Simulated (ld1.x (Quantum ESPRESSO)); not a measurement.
Reading a pseudo-wave (Ra)

Columns: radius, all-electron u(r) and pseudo u(r) of the 6s shell (level -34.97 eV) of radium in the configuration [Xe] 4f14 5d10 6s2 6p6 6d0 7s2 7p0; PBE, scalar-relativistic, PAW scheme, ld1.x (Quantum ESPRESSO) 7.5.

| r (bohr) | all-electron | pseudo |
| --- | --- | --- |
| 0.192 | -0.1073 | -0.3211 |
| 0.385 | -0.0063 | -0.6167 |
| 0.578 | 0.5062 | -0.8612 |
| 0.770 | 0.2351 | -1.0371 |
| 0.962 | -0.2822 | -1.1379 |
| 1.155 | -0.6816 | -1.1648 |
| 1.348 | -0.8841 | -1.1266 |
| 1.540 | -0.9299 | -1.0396 |
| 1.732 | -0.8793 | -0.9222 |
| 1.925 | -0.7787 | -0.7914 |
| 2.118 | -0.6603 | -0.6622 |
| 2.310 | -0.5438 | -0.5438 |
| 2.502 | -0.4382 | -0.4382 |
| 2.695 | -0.3469 | -0.3469 |
| 2.888 | -0.2713 | -0.2713 |
| 3.080 | -0.2105 | -0.2105 |
| 3.272 | -0.1620 | -0.1620 |
| 3.465 | -0.1240 | -0.1240 |
| 3.658 | -0.0943 | -0.0943 |
| 3.850 | -0.0717 | -0.0717 |
| 4.043 | -0.0542 | -0.0542 |
| 4.235 | -0.0410 | -0.0410 |
| 4.428 | -0.0308 | -0.0308 |
| 4.620 | -0.0232 | -0.0232 |
| 4.812 | -0.0174 | -0.0174 |
| 5.005 | -0.0131 | -0.0131 |

(1) How many radial nodes do the two functions have?

(2) At about which radius was the pseudo-wave matched?

(3) Is the pseudo-wave norm-conserving?

Answers

(1) The all-electron 6s function has n − l − 1 = 5 (the table is too coarse to show those close to the nucleus); the pseudo-wave has 0, since the states of the same l below it are removed with the core.

(2) 2.35 bohr, where the columns begin to agree (steps of 0.19 bohr).

(3) No, it belongs to a PAW set: the norm inside the radius is not constrained, and the difference is carried by the augmentation charge.

The calculation behind this took 1.3 s on one thread (processor not recorded).
